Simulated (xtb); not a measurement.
Relaxation of C2H10OSi2 (intended: SMILES C[SiH2][Si@@H](C)O; torsions set: C1-Si2-Si3-O5 = 0 deg, H6-C1-Si2-Si3 = 0 deg, Si2-Si3-C4-H12 = -60 deg). Method: GFN2-xTB (xtb 6.7.1).

```bash
xtb start.xyz --gfn 2 --chrg 0 --uhf 0 --ohess vtight --cycles 600 --iterations 500
```

```xyz
15

C      1.215815     1.577342     1.187297
Si     0.411171    -0.105362     1.241998
Si    -0.060399    -0.760953    -0.839407
C     -1.900708    -1.026633    -0.996573
O      0.438150     0.449939    -1.948567
H      1.298005     1.913303     0.133384
H      2.228163     1.517223     1.636958
H      0.598969     2.299999     1.759801
H      1.331021    -1.069914     1.862273
H     -0.831234    -0.029765     2.024325
H      0.643654    -2.018470    -1.130673
H     -2.223633    -1.807356    -0.277778
H     -2.140151    -1.352323    -2.029587
H     -2.431303    -0.077841    -0.775170
H      1.422451     0.490885    -1.848051
```

Output:

```
   -------------------------------------------------
          |                Calculation Setup                |
           -------------------------------------------------

          program call               : xtb start.xyz --gfn 2 --chrg 0 --uhf 0 --ohess vtight --cycles 600 --iterations 500
          coordinate file            : start.xyz


           -------------------------------------------------
          |                 G F N 2 - x T B                 |
           -------------------------------------------------

        Reference                      10.1021/acs.jctc.8b01176
      * Hamiltonian:
        H0-scaling (s, p, d)           1.850000    2.230000    2.230000
        zeta-weighting                 0.500000
      * Dispersion:
        s8                             2.700000
        a1                             0.520000
        a2                             5.000000
        s9                             5.000000
      * Repulsion:
        kExp                           1.500000    1.000000
        rExp                           1.000000
      * Coulomb:
        alpha                          2.000000
        third order                    shell-resolved
        anisotropic                    true
        a3                             3.000000
        a5                             4.000000
        cn-shift                       1.200000
        cn-exp                         4.000000
        max-rad                        5.000000


          ...................................................
          :                      SETUP                      :
          :.................................................:
          :  # basis functions                  42          :
          :  # atomic orbitals                  40          :
          :  # shells                           22          :
          :  # electrons                        32          :
          :  max. iterations                   500          :
          :  Hamiltonian                  GFN2-xTB          :
          :  restarted?                      false          :
          :  GBSA solvation                  false          :
          :  PC potential                    false          :
          :  electronic temp.          300.0000000     K    :
          :  accuracy                    1.0000000          :
          :  -> integral cutoff          0.2500000E+02      :
          :  -> integral neglect         0.1000000E-07      :
          :  -> SCF convergence          0.1000000E-05 Eh   :
          :  -> wf. convergence          0.1000000E-03 e    :
          :  Broyden damping             0.4000000          :
          :  net charge                          0          :
          :  unpaired electrons                  0          :
          ...................................................

 iter      E             dE          RMSdq      gap      omega  full diag
   1    -16.9935638 -0.169936E+02  0.527E+00    4.81       0.0  T
   2    -17.0810082 -0.874445E-01  0.269E+00    4.36       1.0  T
   3    -17.0845215 -0.351328E-02  0.190E+00    4.46       1.0  T
   4    -17.0858144 -0.129292E-02  0.730E-01    4.48       1.0  T
   5    -17.0865226 -0.708141E-03  0.410E-01    4.45       1.0  T
   6    -17.0869713 -0.448739E-03  0.207E-01    4.46       1.0  T
   7    -17.0870236 -0.522875E-04  0.786E-02    4.44       1.0  T
   8    -17.0870301 -0.646491E-05  0.278E-02    4.44       1.0  T
   9    -17.0870304 -0.287794E-06  0.116E-02    4.44       2.2  T
  10    -17.0870304 -0.790058E-07  0.582E-03    4.44       4.4  T
  11    -17.0870305 -0.952788E-08  0.212E-03    4.44      12.2  T
  12    -17.0870305 -0.880197E-08  0.889E-04    4.44      29.1  T
  13    -17.0870305 -0.855866E-09  0.429E-04    4.44      60.2  T

   *** convergence criteria satisfied after 13 iterations ***

         #    Occupation            Energy/Eh            Energy/eV
      -------------------------------------------------------------
         1        2.0000           -0.7810000             -21.2521
       ...           ...                  ...                  ...
        10        2.0000           -0.4628841             -12.5957
        11        2.0000           -0.4580551             -12.4643
        12        2.0000           -0.4548465             -12.3770
        13        2.0000           -0.4234726             -11.5233
        14        2.0000           -0.4075342             -11.0896
        15        2.0000           -0.4058460             -11.0436
        16        2.0000           -0.3531112              -9.6086 (HOMO)
        17                         -0.1899340              -5.1684 (LUMO)
        18                         -0.1880884              -5.1181
        19                         -0.1627767              -4.4294
        20                         -0.1305459              -3.5523
        21                         -0.1205182              -3.2795
       ...                                ...                  ...
[...]

     #   Z          #   Z                                           value/Å
     1   6 C        2  14 Si                                      1.9063000
     2  14 Si       3  14 Si                                      2.3142799 (max)
     3  14 Si       4   6 C                                       1.8947722
     3  14 Si       5   8 O                                       1.6375518
     1   6 C        6   1 H                                       1.0871689
     1   6 C        7   1 H                                       1.0869803
     1   6 C        8   1 H                                       1.0859513
     2  14 Si       9   1 H                                       1.4713562
     2  14 Si      10   1 H                                       1.4735847
     3  14 Si      11   1 H                                       1.4772540
     4   6 C       12   1 H                                       1.0855498
     4   6 C       13   1 H                                       1.0856095
     4   6 C       14   1 H                                       1.0859404
     5   8 O       15   1 H                                       0.9521435 (min)

 * 6 distinct bonds (by element types)

   Z      Z             #   av. dist./Å        max./Å        min./Å
   1 H    6 C           6     1.0862000     1.0871689     1.0855498
   1 H    8 O           1     0.9521435     0.9521435     0.9521435
   1 H   14 Si          3     1.4740650     1.4772540     1.4713562
   6 C   14 Si          2     1.9005361     1.9063000     1.8947722
   8 O   14 Si          1     1.6375518     1.6375518     1.6375518
  14 Si  14 Si          1     2.3142799     2.3142799     2.3142799

           -------------------------------------------------
Molecule has no symmetry elements
It seems to be the C1 point group
          |               Frequency Printout                |
           -------------------------------------------------
 projected vibrational frequencies (cm⁻¹)
eigval :       -0.00    -0.00    -0.00    -0.00     0.00     0.00
eigval :        4.26    92.88   103.69   135.14   161.65   190.72
eigval :      226.96   260.39   396.23   437.70   561.14   618.71
eigval :      661.28   685.95   731.07   737.13   778.81   802.58
eigval :      812.01   817.80   823.04   847.32   878.92  1371.10
eigval :     1375.59  1491.12  1491.79  1494.99  1498.36  2113.20
eigval :     2166.62  2187.13  3023.92  3027.71  3038.31  3039.32
eigval :     3042.78  3045.60  3684.24
 reduced masses (amu)
   1: 16.18   2: 17.68   3: 20.17   4: 15.77   5: 15.28   6: 16.45   7: 11.32   8: 10.72
   9:  2.17  10:  2.42  11: 13.94  12: 17.24  13: 14.67  14:  2.87  15:  7.41  16: 21.88
  17:  1.19  18:  1.97  19:  2.20  20:  3.28  21: 10.50  22: 14.94  23:  8.76  24:  2.52
  25:  4.86  26:  3.95  27:  4.41  28:  5.93  29: 17.76  30:  3.04  31:  3.10  32:  1.60
  33:  1.59  34:  1.61  35:  1.60  36:  1.84  37:  1.99  38:  1.75  39:  1.90  40:  1.69
  41:  1.91  42:  1.60  43:  1.83  44:  1.45  45:  1.88
 IR intensities (km·mol⁻¹)
   1:  0.12   2:  0.23   3:  0.02   4:  0.13   5:  0.15   6:  0.13   7:  0.03   8:  3.19
   9:  0.26  10:  1.90  11:  0.79  12:  4.87  13:  4.04  14:106.02  15: 30.12  16:  4.76
  17:  6.27  18:303.06  19:120.74  20:143.04  21: 77.76  22: 47.31  23: 92.93  24:136.66
  25:386.87  26:  8.00  27:143.23  28: 22.50  29:219.56  30:  3.52  31:  9.91  32:  0.44
  33:  0.82  34:  0.05  35:  0.85  36:250.77  37:533.94  38:290.92  39: 40.83  40: 28.59
  41: 38.57  42: 12.54  43: 38.72  44: 17.68  45:  8.94
 Raman intensities (Ä⁴*amu⁻¹)
   1:  0.00   2:  0.00   3:  0.00   4:  0.00   5:  0.00   6:  0.00   7:  0.00   8:  0.00
   9:  0.00  10:  0.00  11:  0.00  12:  0.00  13:  0.00  14:  0.00  15:  0.00  16:  0.00
  17:  0.00  18:  0.00  19:  0.00  20:  0.00  21:  0.00  22:  0.00  23:  0.00  24:  0.00
  25:  0.00  26:  0.00  27:  0.00  28:  0.00  29:  0.00  30:  0.00  31:  0.00  32:  0.00
  33:  0.00  34:  0.00  35:  0.00  36:  0.00  37:  0.00  38:  0.00  39:  0.00  40:  0.00
  41:  0.00  42:  0.00  43:  0.00  44:  0.00  45:  0.00
 output can be read by thermo (or use thermo option).
 writing <g98.out> molden fake output.
 recommended (thermochemical) frequency scaling factor: 1.0
           -------------------------------------------------
          |             Thermodynamic Functions             |
           -------------------------------------------------

c1  symmetry found (for desy threshold:  0.10E+00) used in thermo

          ...................................................
          :                      SETUP                      :
          :.................................................:
          :  # frequencies                          39      :
          :  # imaginary freq.                       0      :
          :  linear?                             false      :
          :  only rotor calc.                    false      :
          :  symmetry                               c1      :
          :  rotational number                       1      :
          :  scaling factor                  1.0000000      :
          :  rotor cutoff                   50.0000000 cm⁻¹ :
          :  imag. cutoff                  -20.0000000 cm⁻¹ :
          :.................................................:

    mode    ω/cm⁻¹     T·S(HO)/kcal·mol⁻¹    T·S(FR)/kcal·mol⁻¹   T·S(vib)
   ------------------------------------------------------------------------
       1      4.26    -2.89453 (  0.01%)    -1.78182 ( 99.99%)    -1.78188
       2     92.88    -1.07288 ( 92.25%)    -0.87288 (  7.75%)    -1.05739
       3    103.69    -1.00887 ( 94.87%)    -0.84029 (  5.13%)    -1.00022
       4    135.14    -0.85618 ( 98.16%)    -0.76187 (  1.84%)    -0.85444
       5    161.65    -0.75444 ( 99.09%)    -0.70882 (  0.91%)    -0.75403
       6    190.72    -0.66213 ( 99.53%)    -0.65984 (  0.47%)    -0.66212
       7    226.96    -0.56734 ( 99.77%)    -0.60832 (  0.23%)    -0.56744
       8    260.39    -0.49468 ( 99.86%)    -0.56763 (  0.14%)    -0.49478
   ------------------------------------------------------------------------

   temp. (K)  partition function   enthalpy   heat capacity  entropy
                                   cal/mol     cal/K/mol   cal/K/mol   J/K/mol
 298.15  VIB  0.926E+04             4507.138     27.074     29.448
         ROT  0.258E+06              888.752      2.981     27.743
         INT  0.239E+10             5395.890     30.055     57.191
         TR   0.106E+28             1481.254      4.968     39.881
         TOT                        6877.1438    35.0233    97.0725   406.1512

       T/K    H(0)-H(T)+PV         H(T)/Eh          T*S/Eh         G(T)/Eh
   ------------------------------------------------------------------------
    298.15    0.109594E-01    0.122264E+00    0.461223E-01    0.761419E-01
   ------------------------------------------------------------------------

         :::::::::::::::::::::::::::::::::::::::::::::::::::::
         ::                  THERMODYNAMIC                  ::
         :::::::::::::::::::::::::::::::::::::::::::::::::::::
         :: total free energy         -16.852683596476 Eh   ::
         ::.................................................::
         :: total energy              -16.928825520789 Eh   ::
         :: zero point energy           0.111304759548 Eh   ::
         :: G(RRHO) w/o ZPVE           -0.035162835235 Eh   ::
         :: G(RRHO) contrib.            0.076141924313 Eh   ::
         :::::::::::::::::::::::::::::::::::::::::::::::::::::

optimized geometry written to: xtbopt.xyz


           -------------------------------------------------
          | TOTAL ENERGY              -16.928825520789 Eh   |
          | TOTAL ENTHALPY            -16.806561334979 Eh   |
          | TOTAL FREE ENERGY         -16.852683596476 Eh   |
          | GRADIENT NORM               0.000027077812 Eh/α |
          | HOMO-LUMO GAP               4.471006648908 eV   |
           -------------------------------------------------
```

Convergence was not reached. Cause: the optimiser ran out of steps.
